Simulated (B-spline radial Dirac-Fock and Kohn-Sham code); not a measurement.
## Elastic scattering of 1.29 keV positrons by the free actinium atom

Method: relativistic (Dirac) partial waves in the static field of the Dirac-Fock atom, without polarisation or absorption potentials. Computed with an atomic code on a B-spline grid.

```tsv
θ (°)	dσ/dΩ (Å²/sr)
0	160
10	5.73
20	0.791
30	0.256
40	0.116
50	0.0636
60	0.0391
70	0.0262
80	0.0186
90	0.0140
100	0.0110
110	0.00892
120	0.00752
130	0.00653
140	0.00584
150	0.00537
160	0.00506
170	0.00488
180	0.00482
```

The total elastic cross section is 3.86 Å², the first transport cross section 0.226 Å² and the second, weighted with (3/2) sin²θ, 0.433 Å². The mean deflection is ⟨1 − cos θ⟩ = 0.0586, and 1.3 % of the collisions scatter beyond 90°.
